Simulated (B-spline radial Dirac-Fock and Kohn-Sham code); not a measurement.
# X-ray form factors of rutherfordium in several charge states

These are calculated numbers from a radial finite-basis atomic code; the model is relativistic Hartree-Fock (Dirac-Fock) wave functions, averaged over the configuration.

Configurations: Rf⁶⁸⁺ [Ar] 3d10 4s2 4p6; Rf⁶⁹⁺ [Ar] 3d10 4s2 4p5; Rf⁷⁰⁺ [Ar] 3d10 4s2 4p4; Rf⁷¹⁺ [Ar] 3d10 4s2 4p3; Rf⁷²⁺ [Ar] 3d10 4s2 4p2. The first column is f₀ of Rf⁶⁸⁺, the others are differences from it.

| s (Å⁻¹) | Rf⁶⁸⁺ | Δ Rf⁶⁹⁺ | Δ Rf⁷⁰⁺ | Δ Rf⁷¹⁺ | Δ Rf⁷²⁺ |
| --- | --- | --- | --- | --- | --- |
| 0 | 36.000 | -1.000 | -2.000 | -3.000 | -4.000 |
| 0.1 | 35.934 | -0.994 | -1.989 | -2.983 | -3.978 |
| 0.2 | 35.739 | -0.977 | -1.955 | -2.933 | -3.911 |
| 0.3 | 35.418 | -0.950 | -1.900 | -2.851 | -3.803 |
| 0.4 | 34.976 | -0.912 | -1.825 | -2.739 | -3.655 |
| 0.5 | 34.424 | -0.865 | -1.732 | -2.601 | -3.472 |
| 0.7 | 33.027 | -0.751 | -1.504 | -2.261 | -3.020 |
| 0.9 | 31.324 | -0.617 | -1.239 | -1.864 | -2.494 |
| 1.1 | 29.423 | -0.478 | -0.961 | -1.449 | -1.942 |
| 1.4 | 26.433 | -0.283 | -0.572 | -0.866 | -1.166 |
